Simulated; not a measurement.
Fm+, configuration [Rn] 5f12 7s1. All-electron calculation, Dirac Kohn-Sham, PBE, spin-unpolarised, spherical densities, finite nucleus; open shells fill j = l - 1/2 first; Fermi nuclear charge, rms radius 5.89 fm (estimated from 0.836 A^(1/3) + 0.57 fm). Program: a radial shooting solver on a logarithmic mesh with Libxc functionals.

Normalised radial functions P(r) = r R(r) (large component), r in bohr:

```
   r/bohr * 5f5/2, o 5f7/2, + 7s1/2 (the largest magnitude, 0.941, reaches the edge; | marks zero, & curves that meet)
0.0008085                             &+
 0.001296                             &+
 0.002095                             &+
 0.003385                             &+
 0.005428                             &+
 0.008771                             &+
  0.01418                             &
  0.02273                           + &
  0.03673                           + |&
  0.05935                             + &
  0.09515                             |  +  o*
   0.1538                            +|            o*
   0.2485                          +  |             &
   0.3984                         *o  |   +
   0.6439   *o                        +
    1.041  &                  +       |
    1.668              &              |   +
    2.696                       o*    |                +
    4.357                            &|            +
    6.985                             &  +
    11.29                             &
```

5f5/2: eigenvalue -12.651 eV, 1 radial node at r = 0.367 bohr, <r> = 1.10 bohr, 90 % of the charge inside 1.78 bohr. 5f7/2: eigenvalue -10.695 eV, 1 radial node at r = 0.373 bohr, <r> = 1.15 bohr, 90 % of the charge inside 1.87 bohr. 7s1/2: eigenvalue -9.556 eV, 6 radial nodes at r = 0.0131, 0.0552, 0.142, 0.310, 0.647, 1.50 bohr, <r> = 3.50 bohr, 90 % of the charge inside 5.10 bohr.

Time and hardware: the run behind this took 0.22 s (wall time) on one thread (processor not recorded).
